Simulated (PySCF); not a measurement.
A side-by-side comparison of computed properties.

First species: C5H16Si2.
SMILES: `CCCC[Si@H](C)[SiH3]`

Second species: C₆H₁₁NSi.
SMILES: `C=CC/N=C\C(=C)[SiH3]`

Levels: PBE0/pcSseg-1 for dipole moment, HOMO energy, LUMO energy and HOMO–LUMO gap; GFN2-xTB for rotational constant A and rotational constant C. Geometries: GFN2-xTB. All species are isolated and taken at one optimised geometry, non-relativistic unless stated. Electronic properties by PySCF.

The conformers computed, where there is a choice (atom-mapped SMILES and torsion angles):
- `[CH3:1][CH2:2][CH2:3][CH2:4][Si@H:5]([CH3:6])[SiH3:7]`: C1–C2–C3–C4 180°, C2–C3–C4–Si5 -178°, C3–C4–Si5–C6 -59°
- `[CH2:1]=[CH:2][CH2:3]/[N:4]=[CH:5]\[C:6](=[CH2:7])[SiH3:8]`: C1–C2–C3–N4 129°, C2–C3–N4–C5 -115°, N4–C5–C6–C7 -83°

Values for the first species:

- Dipole moment: 1.02 D
- HOMO energy: -7.86 eV
- LUMO energy: 0.37 eV
- HOMO–LUMO gap: 8.23 eV
- Rotational constant A: 3.507 GHz
- Rotational constant C: 0.548 GHz

Task: Estimate the same properties for the second species, and the change in each.

Result: 
```json
{"property": "dipole moment", "first": "1.02 D", "second": "1.74 D", "second less first": "+0.72 D"}
{"property": "HOMO energy", "first": "-7.86 eV", "second": "-7.06 eV", "second less first": "+0.80 eV"}
{"property": "LUMO energy", "first": "0.37 eV", "second": "-0.62 eV", "second less first": "-0.99 eV"}
{"property": "HOMO–LUMO gap", "first": "8.23 eV", "second": "6.44 eV", "second less first": "-1.79 eV"}
{"property": "rotational constant A", "first": "3.507 GHz", "second": "2.249 GHz", "second less first": "-1.258 GHz"}
{"property": "rotational constant C", "first": "0.548 GHz", "second": "0.901 GHz", "second less first": "+0.353 GHz"}
```

On the first: The dipole matches unit charges of opposite sign 0.21 Å apart (1 e·Å = 4.8032 D). GFN2-xTB frequencies show an imaginary mode (24i cm⁻¹), so this geometry is no minimum at that level.

On the second: In atomic units the dipole is 0.69 e·bohr (1 au = 2.5417 D).

Of two timed runs behind this (PBE0/pcSseg-1 NMR shielding; inputs of 19 to 23 atoms), the shorter took 61 s of wall time and the longer 84 s, on one thread of Arm Neoverse N1 or Intel Xeon at 2.5 GHz. The hosts were shared with other jobs, which can slow a run.
